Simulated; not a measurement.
Reaction (redistribution): `C#[C][GeH]([C]#C)[C]#C` + `C#C[Si](F)(F)Cl` → `C#[C][Ge]([C]#C)([C]#C)[C]#C` + `F[SiH](F)Cl`

Gas-phase electronic energies from the program, PBE0-D4/def2-TZVP geometries. CCSD(T)/CBS is the MP2 limit (def2-TZVPP, def2-QZVPP) plus CCSD(T) − MP2 in def2-TZVPP, frozen cores. DFT in def2-TZVPP. B3LYP here is the variant with VWN-RPA as its local correlation; programs differ in this. HSE06 is defined as in plane-wave codes. For Ge outer-core shells are correlated without core-valence functions, which leaves a few kJ/mol of doubt a bond. Scalar relativity is left out up to krypton.

```
             level  ΔE (kJ/mol)  difference from CCSD(T)/CBS
            B97M-V         35.4                         12.4
           PBE0-D4         26.9                          3.9
        r2SCANh-D4         29.3                          6.3
               PBE         28.9                          5.9
            revPBE         27.9                          4.9
              BLYP         28.0                          5.0
             B3LYP         27.5                          4.5
           r2SCANh         30.0                          7.0
             HSE06         27.9                          4.9
           LC-ωPBE         25.3                          2.3
       HF/def2-SVP         24.2                          1.2
      MP2/def2-SVP         19.5                         -3.5
  CCSD(T)/def2-SVP         21.8                         -1.2
SCS-MP2/def2-TZVPP         15.2                         -7.8
   CCSD/def2-TZVPP         19.2                         -3.8
     HF/def2-QZVPP         22.8                         -0.2
       CCSD(T)/CBS         23.0                            0
```

Largest T1 diagnostic among the species: 0.013.

In def2-TZVPP, CCSD(T) changes the Hartree–Fock value by −3.9 kJ/mol (the triples alone add −0.7 kJ/mol) and MP2 changes it by −7.1 kJ/mol. Leaving LDA and LC-ωPBE aside and taking each functional with its dispersion term where it has one, the values, not all of them listed here, spread over 12.8 kJ/mol, from PBE-QIDH to B97M-V. LDA lies +3.5 kJ/mol from PBE without D4.

CCSD(T)/CBS has its own doubt, a few kJ/mol and more with outer-core shells, so smaller differences from it don't rank the levels.

Wall-clock times of runs on species here (5 to 13 atoms): PBE0-D4/def2-TZVPP single point (4 runs), 2.1 to 4.4 s each on 2 to 4 threads, plus one NVIDIA H100 GPU for one of the runs; CCSD(T)/def2-SVP single point (4 runs), 1.6 to 15 s each on 2 to 4 threads, plus one NVIDIA H100 GPU for one of the runs; MP2/def2-QZVPP single point (4 runs), 12 to 35 s each on 2 to 4 threads, plus one NVIDIA H100 GPU for one of the runs; PBE0-D4/def2-TZVP vibrational analysis (4 runs), 52 s to 5.1 min each on 2 to 4 threads, plus one NVIDIA H100 GPU for one of the runs. They ran on various AMD EPYC, Arm Neoverse and Intel Xeon processors (where recorded). Some hosts and some GPUs were shared with other jobs. The program was a development build.
